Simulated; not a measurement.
A nucleus of charge 96.4 with 96 electrons, configuration [Rn] 5f7 6d1 7s2. All-electron calculation, Dirac Kohn-Sham, PBE, spin-unpolarised, spherical densities, finite nucleus; open shells fill j = l - 1/2 first; Fermi nuclear charge, rms radius 5.82 fm (estimated from 0.836 A^(1/3) + 0.57 fm). Program: a radial shooting solver on a logarithmic mesh with Libxc functionals.

Unscreened Slater integrals over Kohn-Sham orbitals (eV). Large and small components are both included. Empty in this configuration: 6d5/2.

integral           value
F0(6d3/2,6d3/2)   8.9150
F2(6d3/2,6d3/2)   4.5571
F0(6d3/2,7s1/2)   7.5116
G2(6d3/2,7s1/2)   2.8613
F0(6d3/2,5f7/2)   11.277
F2(6d3/2,5f7/2)   3.5484
G3(6d3/2,5f7/2)   1.5475
G5(6d3/2,5f7/2)   1.1521
F0(6d3/2,5f5/2)   11.324
F2(6d3/2,5f5/2)   3.4653
G1(6d3/2,5f5/2)   1.9626
G3(6d3/2,5f5/2)   1.4483
F0(6d3/2,6d5/2)   8.6033
F2(6d3/2,6d5/2)   4.3744
G2(6d3/2,6d5/2)   4.3618
G4(6d3/2,6d5/2)   2.8425
F0(7s1/2,7s1/2)   6.7833
F0(7s1/2,5f7/2)   8.5890
G3(7s1/2,5f7/2)  0.49451
F0(7s1/2,5f5/2)   8.6107
G3(7s1/2,5f5/2)  0.46241
F0(7s1/2,6d5/2)   7.3434
G2(7s1/2,6d5/2)   3.0387
F0(5f7/2,5f7/2)   20.478
F2(5f7/2,5f7/2)   10.074
F4(5f7/2,5f7/2)   6.5450
F6(5f7/2,5f7/2)   4.7935
F0(5f7/2,5f5/2)   20.774
F2(5f7/2,5f5/2)   10.232
F4(5f7/2,5f5/2)   6.6526
G2(5f7/2,5f5/2)   10.218
G4(5f7/2,5f5/2)   6.6451
G6(5f7/2,5f5/2)   4.8692
F0(5f7/2,6d5/2)   10.638
F2(5f7/2,6d5/2)   3.1418
F4(5f7/2,6d5/2)   1.6103
G1(5f7/2,6d5/2)   1.7564
G3(5f7/2,6d5/2)   1.2921
G5(5f7/2,6d5/2)  0.96594
F0(5f5/2,5f5/2)   21.082
F2(5f5/2,5f5/2)   10.404
F4(5f5/2,5f5/2)   6.7718
F0(5f5/2,6d5/2)   10.677
F2(5f5/2,6d5/2)   3.0616
F4(5f5/2,6d5/2)   1.5464
G1(5f5/2,6d5/2)   1.6046
G3(5f5/2,6d5/2)   1.2032
G5(5f5/2,6d5/2)  0.90541
F0(6d5/2,6d5/2)   8.3232
F2(6d5/2,6d5/2)   4.2334
F4(6d5/2,6d5/2)   2.7538

The run behind this took 0.3 s (wall time) on one thread (processor not recorded).
